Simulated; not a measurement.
The multiplicity was assumed; other spin states weren't computed. The geometry has D5h symmetry (within 0.05 Å) and had no frequency check at the DFT level, so a distortion to lower symmetry isn't ruled out.

Species: cyclo-B5N5 (charge 0, multiplicity 1).

These are CAM-B3LYP-D3(BJ)/def2-SVP in values and carry that method's errors. No frequencies were computed at this level.

Input:
```yaml
crystal:
  periodic: [false, false, false]
  atoms:
    - { symbol: B, position_ang: [1.996379, -0.001466, 0.006122] }
    - { symbol: N, position_ang: [1.801795, 1.305761, -0.000596] }
    - { symbol: B, position_ang: [0.619405, 1.895914, -0.004335] }
    - { symbol: N, position_ang: [-0.684177, 2.113163, -0.008582] }
    - { symbol: B, position_ang: [-1.61332, 1.173753, -0.010746] }
    - { symbol: N, position_ang: [-2.224493, 0.002009, -0.00529] }
    - { symbol: B, position_ang: [-1.616128, -1.170983, 0.001473] }
    - { symbol: N, position_ang: [-0.689739, -2.113218, 0.005496] }
    - { symbol: B, position_ang: [0.613963, -1.897299, 0.007763] }
    - { symbol: N, position_ang: [1.796415, -1.307633, 0.008795] }
basis:
  gaussian: { orbitals: def2-svp }
hamiltonian:
  xc: cam_b3lyp
  dispersion: d3bj
relax:
  max_steps: 150
```

Output:

```
Functional definition: CAM-B3LYP
1615 factors; integrals over basis functions are off by at most 2.8e-4 eV
425 factors; integrals over basis functions are off by at most 8.8e-7 eV
mean field evaluation 1: about -10805.6191 eV, gradient 9.7e1 eV
mean field evaluation 2: about -10799.6632 eV, gradient 1.1e2 eV
mean field evaluation 4: about -10824.1757 eV, gradient 1.4e0 eV
mean field evaluation 8: about -10824.3320 eV, gradient 6.8e-2 eV
mean field evaluation 16: about -10824.3320 eV, gradient 3.7e-5 eV
mean field -10824.33197837 eV, -397.7868632093 hartree, gradient 3.7e-5 eV, S^2 0.000000; 0 other end points of the search recorded, 0 dependent functions left out
reference -10824.33211519 eV, -397.7868682374 hartree; 30, 30 occupied and 110, 110 virtual orbitals, 1615 factors
relax step   1: F+E_penalty+E_count = -10824.67344680 eV  Δ(F+E_penalty+E_count) = +0.000e0 eV  max|allowed force component| = 1.088e0 eV/Å  Δτ_max = 0.0000 Å  (27 SCF iters, accepted)
these checks for a lower state are left out or cut short: starts, cluster_reference, orbital_swaps, neighbouring_geometries, increment
1615 factors; integrals over basis functions are off by at most 2.8e-4 eV
425 factors; integrals over basis functions are off by at most 8.6e-7 eV
mean field -10824.41805361 eV, -397.7900264160 hartree, gradient 9.6e-6 eV, S^2 0.000000; 0 other end points of the search recorded, 0 dependent functions left out
reference -10824.41819008 eV, -397.7900314314 hartree; 30, 30 occupied and 110, 110 virtual orbitals, 1615 factors
relax step   2: F+E_penalty+E_count = -10824.75798370 eV  Δ(F+E_penalty+E_count) = -8.454e-2 eV  max|allowed force component| = 8.465e-1 eV/Å  Δτ_max = 0.0162 Å  (32 SCF iters, accepted)
these checks for a lower state are left out or cut short: starts, cluster_reference, orbital_swaps, neighbouring_geometries, increment
1615 factors; integrals over basis functions are off by at most 3.1e-4 eV
425 factors; integrals over basis functions are off by at most 7.6e-7 eV
mean field -10824.59116967 eV, -397.7963883139 hartree, gradient 8.8e-6 eV, S^2 0.000000; 0 other end points of the search recorded, 0 dependent functions left out
reference -10824.59130439 eV, -397.7963932649 hartree; 30, 30 occupied and 110, 110 virtual orbitals, 1615 factors
relax step   3: F+E_penalty+E_count = -10824.91785649 eV  Δ(F+E_penalty+E_count) = -1.599e-1 eV  max|allowed force component| = 1.873e-2 eV/Å  Δτ_max = 0.0570 Å  (31 SCF iters, accepted)
these checks for a lower state are left out or cut short: starts, cluster_reference, orbital_swaps, neighbouring_geometries, increment
1615 factors; integrals over basis functions are off by at most 3.1e-4 eV
425 factors; integrals over basis functions are off by at most 7.6e-7 eV
mean field evaluation 32: about -10824.4291 eV, gradient 2.8e-3 eV
mean field -10824.59102199 eV, -397.7963828867 hartree, gradient 1.1e-5 eV, S^2 0.000000; 0 other end points of the search recorded, 0 dependent functions left out
reference -10824.59115676 eV, -397.7963878396 hartree; 30, 30 occupied and 110, 110 virtual orbitals, 1615 factors
relax step   4: F+E_penalty+E_count = -10824.91806342 eV  Δ(F+E_penalty+E_count) = -2.069e-4 eV  max|allowed force component| = 9.868e-4 eV/Å  Δτ_max = 0.0089 Å  (32 SCF iters, accepted)
1615 factors; integrals over basis functions are off by at most 3.1e-4 eV
425 factors; integrals over basis functions are off by at most 7.6e-7 eV
mean field -10824.59102199 eV, -397.7963828867 hartree, gradient 1.1e-5 eV, S^2 0.000000; 1 other end points of the search recorded, 0 dependent functions left out
reference -10824.59115676 eV, -397.7963878396 hartree; 30, 30 occupied and 110, 110 virtual orbitals, 1615 factors
Total energy: -10824.91819820 eV, -397.8084063908 hartree
Atom 0 at     1.924467    -0.002060     0.004984 Å, force     0.000468    -0.000091    -0.000189 eV/Å
Atom 1 at     1.819340     1.318822    -0.000967 Å, force    -0.000067    -0.000188     0.000987 eV/Å
Atom 2 at     0.596715     1.829677    -0.005172 Å, force    -0.000134     0.000033     0.000289 eV/Å
Atom 3 at    -0.692022     2.137824    -0.008717 Å, force    -0.000084    -0.000126    -0.000700 eV/Å
Atom 4 at    -1.555664     1.132869    -0.007681 Å, force    -0.000041     0.000504    -0.000294 eV/Å
Atom 5 at    -2.246956     0.002420    -0.005894 Å, force     0.000082    -0.000083     0.000019 eV/Å
Atom 6 at    -1.558151    -1.129536    -0.000399 Å, force    -0.000144    -0.000293     0.000426 eV/Å
Atom 7 at    -0.696709    -2.136360     0.005276 Å, force    -0.000061     0.000078     0.000538 eV/Å
Atom 8 at     0.592680    -1.830949     0.008330 Å, force     0.000120    -0.000001    -0.000403 eV/Å
Atom 9 at     1.816400    -1.322706     0.010341 Å, force    -0.000139     0.000166    -0.000673 eV/Å
Dipole moment:    -0.000008    -0.000002     0.000010 e Å
```

Cost: roughly 50 core-seconds.
